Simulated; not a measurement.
Task: Lv, configuration [Rn] 5f14 6d10 7s2 7p4 (a chosen configuration; the ground configuration is not known). Method: scalar-relativistic Kohn-Sham, RPBE, spin-polarised, spherical densities, finite nucleus; open shells are filled with parallel spins first (spin-orbit coupling, left out, can overturn this in heavy ions); Fermi nuclear charge, rms radius 6.12 fm (estimated from 0.836 A^(1/3) + 0.57 fm); computed with a radial shooting solver on a logarithmic mesh with Libxc functionals. Some entries of the table are withheld. Estimate them.

orbital,occ.,eigenvalue (eV),<r^2> (bohr^2)
1s up,1,-212002.6,0.0001233
1s down,1,-212002.6,0.0001233
2s up,1,-43965.59,0.001784
2s down,1,-43965.58,0.001784
2p up,3,-32114.71,0.001944
2p down,3,-32114.70,0.001944
3s up,1,-11895.45,0.01171
3s down,1,-11895.44,0.01171
3p up,3,-8750.631,0.01456
3p down,3,-8750.621,0.01456
3d up,5,-6985.443,0.01255
3d down,5,-6985.434,0.01255
4s up,1,-3467.997,0.05224
4s down,1,-3467.984,0.05224
4p up,3,-2452.348,0.06798
4p down,3,-2452.334,0.06798
4d up,5,-1781.956,0.07351
4d down,5,-1781.942,0.07351
4f up,7,-1178.795,0.06582
4f down,7,-1178.781,0.06582
5s up,1,-938.6729,0.1988
5s down,1,-938.6467,0.1988
5p up,3,-597.6472,0.2723
5p down,3,-597.6241,0.2723
5d up,5,-349.9363,0.3458
5d down,5,-349.9069,0.3458
6s up,1,-190.8571,0.7873
6s down,1,-190.7892,0.7874
5f up,7,-125.7736,0.4729
5f down,7,-125.7330,0.4729
6p up,3,-94.2856,1.232
6p down,3,-94.2392,1.230
6d up,5,-26.3966,2.264
6d down,5,-26.1848,2.227
7s up,1,-21.7137,4.333
7s down,1,-20.9474,4.236
7p up,3,-5.6201,(1)
7p down,1,-4.4181,(2)

Result: 
(1) 7p up <r^2> (bohr^2): 10.43
(2) 7p down <r^2> (bohr^2): 11.12

Run time: the calculation behind this needed 0.4 s (wall time) on one thread (processor not recorded).
